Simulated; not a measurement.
Db, 105 electrons, occupied as [Rn] 5f14 6d2 7s2 7p1 (not the ground configuration). Calculated with a radial shooting solver on a logarithmic mesh with Libxc functionals: scalar-relativistic Kohn-Sham, r2SCAN, spin-unpolarised, spherical densities, finite nucleus; meta-GGA in the generalised Kohn-Sham scheme; Fermi nuclear charge, rms radius 5.96 fm (estimated from 0.836 A^(1/3) + 0.57 fm).

Normalised radial functions P(r) = r R(r), r in bohr:

r	5d	7s
0.001286	0.0001	0.0410
0.002112	0.0004	0.0497
0.00344	0.0014	0.0545
0.005649	0.0050	0.0486
0.009277	0.0175	0.0221
0.01523	0.0568	-0.0282
0.02502	0.1642	-0.0755
0.04108	0.3827	-0.0466
0.06746	0.5934	0.0769
0.1099	0.3004	0.0714
0.1805	-0.6342	-0.1378
0.2963	-0.4772	0.0349
0.4866	1.1326	0.1632
0.7991	1.1763	-0.2912
1.312	0.2804	-0.0112
2.155	0.0152	0.6019
3.511	0.0001	0.5395
5.765	0.0000	0.1597
9.467	0.0000	0.0117
15.55	0.0000	0.0001

5d: eigenvalue -188.04 eV, 2 radial nodes at r = 0.131, 0.346 bohr, <r> = 0.675 bohr, 90 % of the charge inside 0.977 bohr. 7s: eigenvalue -8.191 eV, 6 radial nodes at r = 0.0118, 0.0505, 0.131, 0.283, 0.586, 1.32 bohr, <r> = 3.04 bohr, 90 % of the charge inside 4.46 bohr.

Time and hardware: the run behind this took 0.19 s (wall time) on one thread (processor not recorded).
